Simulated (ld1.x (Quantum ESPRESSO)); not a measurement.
## Pseudopotential generation for osmium: RRKJ, revPBE, scalar-relativistic.

ld1.x (Quantum ESPRESSO) 7.5 was run on this input:

```
&input
   title='Os', zed=76., rel=1, dft='REVPBE', iswitch=3,
   config='[Xe] 4f14 5d6 6s2 6p0',
   nld=3, rlderiv=1.70, eminld=-9.0, emaxld=5.0, deld=0.04
 /
 &inputp
   pseudotype=2, tm=.false., rho0=0.005, lloc=-1, rcloc=1.00,
   nlcc=.false.,
   file_pseudopw='Os.UPF', file_wfcaegen='ae.wfc', file_wfcncgen='nc.wfc', file_beta='beta', file_chi='chi'
 /
3
5S  1  0   2.00   0.00  1.30  1.30  0.0
5P  2  1   6.00   0.00  1.30  1.30  0.0
5D  3  2   6.00   0.00  1.55  1.55  0.0
 &test
   configts(1)='5s2 5p6 5d6 6s2 6p0'
 /
```

Command:

```bash
ld1.x < Os.in > Os.out
```

Output (shortened: banner, matrices, multipoles, cross overlaps and the repeated all-electron block are left out):

```
[... start of the log left out ...]
      Wfc   5S  rcut= 1.309  Estimated cut-off energy=       30.42 Ry
      Using 4 Bessel functions for this wfc, rho(0) = 0.005
      This function has    0 nodes for 0 < r <    1.309

      Wfc   5P  rcut= 1.309  Estimated cut-off energy=      104.26 Ry
      This function has    0 nodes for 0 < r <    1.309

      Wfc   5D  rcut= 1.559  Estimated cut-off energy=       95.15 Ry
      This function has    0 nodes for 0 < r <    1.559

       Warning: n=2, l=0 expected 1 nodes, found 2
       Setting wfc to zero for this iteration
       (This warning will only be printed once per wavefunction)

     ------------------- End of pseudopotential generation -------------------

     Computing logarithmic derivative in   1.69137

       Warning: n=2, l=1 expected 0 nodes, found 1
       Setting wfc to zero for this iteration
       (This warning will only be printed once per wavefunction)

       Warning: n=1, l=0 expected 0 nodes, found 2
       Setting wfc to zero for this iteration
       (This warning will only be printed once per wavefunction)

       Warning: n=3, l=2 expected 0 nodes, found 1
       Setting wfc to zero for this iteration
       (This warning will only be printed once per wavefunction)

 %%%%%%%%%%%%%%%%%%%%%%%%%%%%%%%%%%%%%%%%%%%%%%%%%%%%%%%%%%%%%%%%%%%%%%%%%%%%%%
     Error in routine run_pseudo (1):
     Errors in PS-KS equation
 %%%%%%%%%%%%%%%%%%%%%%%%%%%%%%%%%%%%%%%%%%%%%%%%%%%%%%%%%%%%%%%%%%%%%%%%%%%%%%

     stopping ...
```

The run stopped because the pseudo-atom solver did not find the valence states with the expected number of nodes, which is the usual sign of a ghost state.

The run took about 0.51 s on one core of a shared server CPU.
